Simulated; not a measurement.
Species: C8H8GeS, SMILES `C1=[CH][GeH2][C](c2cccs2)=C1` with one electron added (charge -1, multiplicity 2).

Give a relaxed geometry from PBE0-D3(BJ)/def2-SVP.

Several could match; the one computed here: the end point of this relaxation, one of several conformers (outside a Z-matrix the atoms follow the SMILES, hydrogens last).
Z-matrix (Å, degrees):
```
C
C 1 1.4089
H 2 1.0966 1 121.57
C 1 1.4111 2 127.60 3 0.00
C 4 1.4045 1 129.92 2 -179.99
H 5 1.0918 4 121.53 1 0.00
C 5 1.4124 6 124.29 4 -180.00
C 7 1.3758 5 113.89 6 180.00
H 8 1.0888 7 128.74 5 179.99
H 7 1.0938 8 122.71 9 -0.01
C 2 1.4230 3 120.66 1 -180.00
C 11 1.3885 2 119.43 3 180.00
H 12 1.0917 11 123.16 2 180.00
H 11 1.0989 12 121.43 13 0.00
S 8 1.7398 9 120.64 7 179.99
Ge 12 1.9211 13 130.83 11 180.00
H 16 1.5658 12 116.55 13 -60.77
H 16 1.5658 17 102.64 1 126.11
```
